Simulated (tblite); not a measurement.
C₇H₄F₂O.
Atom-mapped SMILES: `[CH:1]#[C:2][C@H:3]([c:4]1[cH:5][c:6]1=[O:7])[CH:8]([F:9])[F:10]` (hydrogens: H11 on C1; H12 on C3; H13 on C5; H14 on C8)

Computed with GFN2-xTB (tblite), gas phase: Langevin dynamics at 300 K from the optimised GFN2-xTB geometry, time step 0.5 fs, friction 0.01 fs⁻¹, 2000 steps. The instantaneous temperature is 2·E(kin)/(3Nk) with all 3N coordinates.

```json
{"t (fs)": "0", "T (K)": "232", "E(pot) above start (eV)": "0.000", "C1≡C2 (Å)": "1.196", "C2–C3 (Å)": "1.456", "C3–C4 (Å)": "1.482", "C4–C5 (Å)": "1.352", "C5–C6 (Å)": "1.429", "C1–H11 (Å)": "1.049", "C2–C3–C4–C5 (°)": "-123"}
{"t (fs)": "50", "T (K)": "190", "E(pot) above start (eV)": "0.316", "C1≡C2 (Å)": "1.185", "C2–C3 (Å)": "1.482", "C3–C4 (Å)": "1.512", "C4–C5 (Å)": "1.373", "C5–C6 (Å)": "1.426", "C1–H11 (Å)": "1.074", "C2–C3–C4–C5 (°)": "-141"}
{"t (fs)": "100", "T (K)": "222", "E(pot) above start (eV)": "0.343", "C1≡C2 (Å)": "1.187", "C2–C3 (Å)": "1.440", "C3–C4 (Å)": "1.493", "C4–C5 (Å)": "1.384", "C5–C6 (Å)": "1.464", "C1–H11 (Å)": "1.080", "C2–C3–C4–C5 (°)": "-123"}
{"t (fs)": "150", "T (K)": "210", "E(pot) above start (eV)": "0.389", "C1≡C2 (Å)": "1.208", "C2–C3 (Å)": "1.503", "C3–C4 (Å)": "1.435", "C4–C5 (Å)": "1.363", "C5–C6 (Å)": "1.405", "C1–H11 (Å)": "1.077", "C2–C3–C4–C5 (°)": "-127"}
{"t (fs)": "200", "T (K)": "280", "E(pot) above start (eV)": "0.466", "C1≡C2 (Å)": "1.175", "C2–C3 (Å)": "1.468", "C3–C4 (Å)": "1.489", "C4–C5 (Å)": "1.356", "C5–C6 (Å)": "1.480", "C1–H11 (Å)": "1.062", "C2–C3–C4–C5 (°)": "-114"}
{"t (fs)": "250", "T (K)": "374", "E(pot) above start (eV)": "0.495", "C1≡C2 (Å)": "1.228", "C2–C3 (Å)": "1.486", "C3–C4 (Å)": "1.520", "C4–C5 (Å)": "1.361", "C5–C6 (Å)": "1.458", "C1–H11 (Å)": "1.072", "C2–C3–C4–C5 (°)": "-91"}
{"t (fs)": "300", "T (K)": "278", "E(pot) above start (eV)": "0.522", "C1≡C2 (Å)": "1.178", "C2–C3 (Å)": "1.481", "C3–C4 (Å)": "1.468", "C4–C5 (Å)": "1.334", "C5–C6 (Å)": "1.410", "C1–H11 (Å)": "1.059", "C2–C3–C4–C5 (°)": "-116"}
{"t (fs)": "350", "T (K)": "346", "E(pot) above start (eV)": "0.518", "C1≡C2 (Å)": "1.199", "C2–C3 (Å)": "1.442", "C3–C4 (Å)": "1.486", "C4–C5 (Å)": "1.394", "C5–C6 (Å)": "1.386", "C1–H11 (Å)": "1.069", "C2–C3–C4–C5 (°)": "-142"}
{"t (fs)": "400", "T (K)": "353", "E(pot) above start (eV)": "0.545", "C1≡C2 (Å)": "1.182", "C2–C3 (Å)": "1.433", "C3–C4 (Å)": "1.542", "C4–C5 (Å)": "1.309", "C5–C6 (Å)": "1.417", "C1–H11 (Å)": "1.038", "C2–C3–C4–C5 (°)": "-139"}
{"t (fs)": "450", "T (K)": "285", "E(pot) above start (eV)": "0.408", "C1≡C2 (Å)": "1.216", "C2–C3 (Å)": "1.430", "C3–C4 (Å)": "1.510", "C4–C5 (Å)": "1.380", "C5–C6 (Å)": "1.399", "C1–H11 (Å)": "1.031", "C2–C3–C4–C5 (°)": "-118"}
{"t (fs)": "500", "T (K)": "241", "E(pot) above start (eV)": "0.575", "C1≡C2 (Å)": "1.199", "C2–C3 (Å)": "1.465", "C3–C4 (Å)": "1.440", "C4–C5 (Å)": "1.314", "C5–C6 (Å)": "1.420", "C1–H11 (Å)": "1.028", "C2–C3–C4–C5 (°)": "-106"}
{"t (fs)": "550", "T (K)": "448", "E(pot) above start (eV)": "0.282", "C1≡C2 (Å)": "1.199", "C2–C3 (Å)": "1.493", "C3–C4 (Å)": "1.479", "C4–C5 (Å)": "1.391", "C5–C6 (Å)": "1.405", "C1–H11 (Å)": "1.042", "C2–C3–C4–C5 (°)": "-121"}
{"t (fs)": "600", "T (K)": "395", "E(pot) above start (eV)": "0.496", "C1≡C2 (Å)": "1.194", "C2–C3 (Å)": "1.423", "C3–C4 (Å)": "1.460", "C4–C5 (Å)": "1.347", "C5–C6 (Å)": "1.452", "C1–H11 (Å)": "1.064", "C2–C3–C4–C5 (°)": "-118"}
{"t (fs)": "650", "T (K)": "244", "E(pot) above start (eV)": "0.454", "C1≡C2 (Å)": "1.191", "C2–C3 (Å)": "1.475", "C3–C4 (Å)": "1.491", "C4–C5 (Å)": "1.361", "C5–C6 (Å)": "1.488", "C1–H11 (Å)": "1.051", "C2–C3–C4–C5 (°)": "-130"}
{"t (fs)": "700", "T (K)": "232", "E(pot) above start (eV)": "0.422", "C1≡C2 (Å)": "1.188", "C2–C3 (Å)": "1.432", "C3–C4 (Å)": "1.453", "C4–C5 (Å)": "1.381", "C5–C6 (Å)": "1.356", "C1–H11 (Å)": "1.056", "C2–C3–C4–C5 (°)": "-103"}
{"t (fs)": "750", "T (K)": "231", "E(pot) above start (eV)": "0.503", "C1≡C2 (Å)": "1.200", "C2–C3 (Å)": "1.481", "C3–C4 (Å)": "1.511", "C4–C5 (Å)": "1.347", "C5–C6 (Å)": "1.466", "C1–H11 (Å)": "1.048", "C2–C3–C4–C5 (°)": "-117"}
{"t (fs)": "800", "T (K)": "476", "E(pot) above start (eV)": "0.335", "C1≡C2 (Å)": "1.196", "C2–C3 (Å)": "1.488", "C3–C4 (Å)": "1.482", "C4–C5 (Å)": "1.354", "C5–C6 (Å)": "1.420", "C1–H11 (Å)": "1.066", "C2–C3–C4–C5 (°)": "-84"}
{"t (fs)": "850", "T (K)": "256", "E(pot) above start (eV)": "0.666", "C1≡C2 (Å)": "1.195", "C2–C3 (Å)": "1.468", "C3–C4 (Å)": "1.536", "C4–C5 (Å)": "1.348", "C5–C6 (Å)": "1.440", "C1–H11 (Å)": "1.060", "C2–C3–C4–C5 (°)": "-120"}
{"t (fs)": "900", "T (K)": "256", "E(pot) above start (eV)": "0.635", "C1≡C2 (Å)": "1.205", "C2–C3 (Å)": "1.438", "C3–C4 (Å)": "1.433", "C4–C5 (Å)": "1.340", "C5–C6 (Å)": "1.395", "C1–H11 (Å)": "1.041", "C2–C3–C4–C5 (°)": "-93"}
{"t (fs)": "950", "T (K)": "392", "E(pot) above start (eV)": "0.521", "C1≡C2 (Å)": "1.198", "C2–C3 (Å)": "1.464", "C3–C4 (Å)": "1.491", "C4–C5 (Å)": "1.357", "C5–C6 (Å)": "1.426", "C1–H11 (Å)": "1.017", "C2–C3–C4–C5 (°)": "-100"}
{"t (fs)": "1000", "T (K)": "283", "E(pot) above start (eV)": "0.402", "C1≡C2 (Å)": "1.224", "C2–C3 (Å)": "1.494", "C3–C4 (Å)": "1.496", "C4–C5 (Å)": "1.379", "C5–C6 (Å)": "1.444", "C1–H11 (Å)": "1.026", "C2–C3–C4–C5 (°)": "-105"}
```

**Question.** From 500 fs on, how do temperature and potential energy compare with equipartition?

**Answer.** The mean temperature of these 11 frames is 314 K against the target 300 K, and the mean potential energy 0.48 eV against 36 × kT/2 = 0.47 eV for 36 classical harmonic modes. For 14 atoms in a canonical ensemble the temperature itself scatters by T·√(2/(3N)) = 65 K; here its standard deviation is 90 K. The whole run lasts only 10 friction times of 100 fs, so these averages carry a wide statistical error.

**Question.** What are the kinetic and total energies of the listed frame with the highest potential energy?

**Answer.** The one at 850 fs, 0.666 eV above the start. Its kinetic energy is 3NkT/2 = 0.463 eV at 256 K, so the sum is 1.13 eV; over the listed frames the sum runs from 0.42 to 1.23 eV, since the thermostat adds and removes energy.

**Question.** How much do the listed bonds fluctuate from 500 fs on?

**Answer.** 
| bond | at the start (Å) | mean (Å) | standard deviation (Å) |
| --- | --- | --- | --- |
| C1≡C2 | 1.196 | 1.199 | 0.009 |
| C2–C3 | 1.456 | 1.465 | 0.024 |
| C3–C4 | 1.482 | 1.479 | 0.029 |
| C4–C5 | 1.352 | 1.356 | 0.020 |
| C5–C6 | 1.429 | 1.428 | 0.034 |
| C1–H11 | 1.049 | 1.045 | 0.016 |

The motion is classical and holds no zero-point motion.

The cost below is that of the whole dynamics run. Rough CPU time on one thread of a shared machine: about 40 s.

Run time: the tblite run behind this (14 atoms in its input) took 40 s (wall time) on one thread (processor not recorded).
